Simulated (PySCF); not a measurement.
**Computed properties of C3H8OSi2, SMILES C1[Si@H]([SiH2]C=1)OC**

C3H8OSi2, SMILES CO[Si@@H]1C=C[SiH2]1. Coordinates come from a B3LYP-D3(BJ)/def2-SVP optimisation. The structure was generated by enumeration; whether it is a known compound was not checked. The values are those of a single conformer. All values are computed for the isolated molecule unless a solvent is named; none is compared with measurement here.

**Structure.** All 36 harmonic modes at B3LYP-D3(BJ)/def2-SVP (PySCF) are real, so it is a minimum. With heavy atoms numbered as in [CH3:1][O:2][Si@@H:3]1[CH:4]=[CH:5][SiH2:6]1, the shortest bond between them is C4–C5 at 1.359 Å and the longest Si3–Si6 at 2.342 Å.

**Vibrations.** The strongest infrared lines (harmonic, unscaled, degenerate partners summed) lie at 1145 cm⁻¹ (286 km/mol, O 42 %, C 34 %, H 22 %), 869 cm⁻¹ (239 km/mol, H 78 %, Si 16 %), 2169 cm⁻¹ (148 km/mol, H 97 %). The softest mode is at 46 cm⁻¹ and the zero-point energy is 62.9 kcal/mol.

**Electronic structure.** B3LYP/def2-TZVP (PySCF) places the frontier levels at -7.25 and -0.97 eV, a gap of 6.28 eV, and gives a dipole moment of 1.24 D and a mean polarisability of 91.7 bohr³. PBE/def2-TZVP (PySCF) at the same geometry gives -6.25 and -1.81 eV, so its gap is 1.84 eV narrower. An orbital gap is neither the optical nor the fundamental gap.

**Excitations.** TDDFT-M06-2X/def2-SVPD (PySCF) has S1 at 5.40 eV (230 nm, f = 0.001, dark); the most intense of the 10 singlets computed lies at 7.33 eV (f = 0.22). T1 (TDA) is at 4.53 eV. TDDFT-PBE/def2-SVPD (PySCF) puts S1 at 4.56 eV. No vertical singlet excitation falls in the visible range (under 3.1 eV).

**NMR.** GIAO shifts at HF/pcSseg-1 (PySCF) (non-relativistic, atoms alike by connectivity averaged): ¹³C from 52.8 to 180.2 ppm against TMS; ¹H from 3.8 to 8.0 ppm against TMS; ²⁹Si from -36.4 to 0.6 ppm against TMS.
